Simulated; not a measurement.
A set of 12 reactions (isomerisation), with CCSD(T)/CBS values in kJ/mol:

| reaction | ΔE |
| --- | --- |
| `CNC=O` → `C1NCO1` | 170.0 |
| `C[SiH2]C(O)(F)F` → `CC(O)(F)[SiH2]F` | -132.7 |
| `C[SiH](F)[SiH2]Cl` → `F[SiH2]C[SiH2]Cl` | -19.2 |
| `BOC=C=[Se]` → `C=C1OB1[SeH]` | -99.9 |
| `C[SiH2]C(F)BF` → `C[SiH2]CB(F)F` | -285.9 |
| `C[SiH](S)O[SiH3]` → `C[Si](O)([SiH3])S` | 107.6 |
| `FCN[SiH2][SiH3]` → `C[SiH2]N[SiH2]F` | -349.9 |
| `O=CCCl` → `ClC1CO1` | 87.4 |
| `CCSCS` → `CSC(C)S` | -7.3 |
| `[CH3][GaH][CH2]O` → `[CH3][Ga]([CH3])[OH]` | -199.7 |
| `C=C[Si](O)(O)O` → `O=CC(O)[SiH2]O` | 347.5 |
| `C=C=CN` → `C1=NCC1` | -21.6 |

Gas-phase electronic energies from the program, PBE0-D4/def2-TZVP geometries. CBS: MP2 limit from def2 TZ/QZ plus the TZ coupled-cluster correction, frozen cores. Functionals use def2-TZVPP. B3LYP here is the variant with VWN-RPA as its local correlation; programs differ in this. For Ga, Se outer-core shells are correlated without core-valence functions, which leaves a few kJ/mol of doubt a bond. Scalar relativity is left out up to krypton. One conformer a species, not always the lowest.

Q: Give the mean, mean absolute and largest difference (level minus CCSD(T)/CBS, kJ/mol) for: r2SCAN-D4, ωB97X-V, B2PLYP, r2SCAN, PBE0, B3LYP, MP2/def2-TZVPP, SCS-MP2/def2-TZVPP, CCSD(T)/def2-TZVPP, MP2/def2-QZVPP, SCS-MP2/def2-QZVPP, HF/CBS(def2), MP2/CBS(def2), CCSD/CBS(def2). (Best estimate.)

A: the program gave:
```
             level  mean  mean absolute  largest
         r2SCAN-D4   1.7           10.5    -22.0
           ωB97X-V  -1.1           11.1    -28.6
            B2PLYP   3.8            5.9     15.9
            r2SCAN   1.7           10.6    -22.3
              PBE0   0.2           13.6    -31.8
             B3LYP   7.8           11.5     24.4
    MP2/def2-TZVPP  -4.6            6.7    -12.8
SCS-MP2/def2-TZVPP  -2.0            4.2     11.7
CCSD(T)/def2-TZVPP  -0.2            2.8     -8.4
    MP2/def2-QZVPP  -4.5            7.8    -18.9
SCS-MP2/def2-QZVPP  -1.9            4.6     12.3
      HF/CBS(def2)   7.4            9.7     31.4
     MP2/CBS(def2)  -4.4            8.1    -21.0
    CCSD/CBS(def2)   0.1            2.2      5.1
```

The largest T1 diagnostic in the set is 0.017, for `BOC=C=[Se]` (customary mark 0.02).

CCSD(T)/CBS is a level of theory with its own doubt, and the functionals carry their triple-zeta basis error, so these figures describe this set and don't rank the functionals.

Wall-clock times of runs on species here (7 to 13 atoms): PBE0-D4/def2-TZVPP single point (24 runs), 1.5 to 7 s each on 2 to 4 threads, plus one NVIDIA H100 GPU for 2 of the runs; wB97X-V/def2-TZVPP single point (24 runs), 3.3 to 17 s each on 2 to 4 threads, plus one NVIDIA H100 GPU for 2 of the runs; PBE0-D4/def2-TZVP relaxation (24 runs), 11 s to 6.5 min each on 2 to 4 threads, plus one NVIDIA H100 GPU for 2 of the runs; CCSD(T)/def2-TZVPP single point (24 runs), 7.5 s to 7.5 min each on 2 to 4 threads, plus one NVIDIA H100 GPU for 2 of the runs. They ran on various AMD EPYC, Arm Neoverse and Intel Xeon processors (where recorded). Some hosts and some GPUs were shared, and the program was a development build.
